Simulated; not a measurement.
The gradient vanishes at this geometry of C5H10.

```xyz
15

C      1.2920    -0.4933     0.1413
C      0.4824     0.2582    -0.8616
C     -0.9847    -0.1718    -0.8880
C     -1.7255     0.1547     0.3967
C      1.9503     0.0449     1.1580
H      1.3210    -1.5749     0.0102
H      2.5204    -0.5617     1.8522
H      0.5498     1.3322    -0.6568
H      0.9128     0.0976    -1.8575
H     -1.4793     0.3155    -1.7342
H     -1.0376    -1.2491    -1.0827
H     -2.7675    -0.1692     0.3484
H     -1.2594    -0.3319     1.2565
H     -1.7191     1.2318     0.5877
H      1.9444     1.1170     1.3299
```
Charge 0, spin multiplicity 1.

Minimum or saddle, according to PBE0-D3(BJ)/def2-TZVP, restricted?

Minimum. Vibrational wavenumbers (cm⁻¹): 89, 121, 222, 299, 388, 435 (the lowest ones). The finite-difference Hessian keeps the D3 coordination weights fixed. Another start of this set ends 3.18 kcal/mol lower at this level (C=C(C)CC; C1).
